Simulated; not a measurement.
Calculation: frozen-core CCSD(T)/cc-pVTZ // PBE0-D3(BJ)/def2-TZVP. The geometry is that of the parent before the electron was removed.

Input:
```yaml
crystal:
  periodic: [false, false, false]
  atoms:
    - { symbol: C, position_ang: [1.853045, 0.212649, -0.055436] }
    - { symbol: Si, position_ang: [0.173419, -0.173907, 0.649355] }
    - { symbol: C, position_ang: [-1.334868, 0.670404, 0.006901] }
    - { symbol: C, position_ang: [-1.178706, -0.809392, -0.431633] }
    - { symbol: H, position_ang: [2.327961, 1.034179, 0.485391] }
    - { symbol: H, position_ang: [2.512519, -0.656352, -0.001702] }
    - { symbol: H, position_ang: [1.756825, 0.504086, -1.103493] }
    - { symbol: H, position_ang: [0.173686, -0.594729, 2.069392] }
    - { symbol: H, position_ang: [-2.162951, 0.885094, 0.67443] }
    - { symbol: H, position_ang: [-1.23788, 1.410598, -0.781555] }
    - { symbol: H, position_ang: [-1.910733, -1.504502, -0.033679] }
    - { symbol: H, position_ang: [-0.986359, -0.972499, -1.487738] }
basis:
  gaussian: { orbitals: cc-pVTZ }
correlation:
  method: ccsd_t
total_charge: 1
magnetization:
  spin_polarized: true
  initial_magnetization: 1
```

Output:

```
Functional definition: HF
1312 factors; integrals over basis functions are off by at most 1.3e-3 eV
mean field evaluation 1: about -11068.1935 eV, gradient 3.0e1 eV
mean field evaluation 2: about -11068.2009 eV, gradient 3.0e1 eV
mean field evaluation 4: about -11072.8505 eV, gradient 2.4e0 eV
mean field evaluation 8: about -11072.9093 eV, gradient 4.9e-4 eV
mean field evaluation 16: about -11072.9005 eV, gradient 1.5e-1 eV
mean field evaluation 32: about -11071.5089 eV, gradient 1.5e-1 eV
mean field evaluation 64: about -11070.0047 eV, gradient 8.7e-1 eV
mean field evaluation 96: about -11071.5092 eV, gradient 1.1e-2 eV
mean field -11072.90934743 eV, -406.9219130305 hartree, gradient 3.3e-6 eV, S^2 0.763349; 5 other end points of the search recorded, 0 dependent functions left out
determinant -11072.90934743 eV, -406.9219130305 hartree, with singles and doubles -11091.17188086 eV, -407.5930487555 hartree
determinant -11071.50915709 eV, -406.8704569845 hartree, with singles and doubles -11089.69596329 eV, -407.5388097852 hartree
determinant -11069.76736960 eV, -406.8064474749 hartree, with singles and doubles -11088.34731383 eV, -407.4892478315 hartree
8 core orbitals not correlated
reference -11072.90934743 eV, -406.9219130305 hartree; 12, 11 occupied and 216, 217 virtual orbitals, 1312 factors
second order -16.64005079 eV of doubles, -0.00000000 eV of singles
cycle   1  -17.93960069 eV  change    -1.3e0 eV  update   2.5e-2
cycle   2  -17.97582894 eV  change   -3.6e-2 eV  update   5.1e-3
cycle   3  -17.97395535 eV  change    1.9e-3 eV  update   1.8e-3
cycle   4  -17.97483405 eV  change   -8.8e-4 eV  update   6.0e-4
cycle   5  -17.97481912 eV  change    1.5e-5 eV  update   2.4e-4
cycle   6  -17.97487475 eV  change   -5.6e-5 eV  update   1.0e-4
cycle   7  -17.97494707 eV  change   -7.2e-5 eV  update   3.5e-5
cycle   8  -17.97495461 eV  change   -7.5e-6 eV  update   1.8e-5
perturbative correction -0.73943540 eV, -0.0271737498 hartree
Total energy: -11091.62373744 eV, -407.6096541782 hartree
```

Cost: roughly 28 core-minutes.
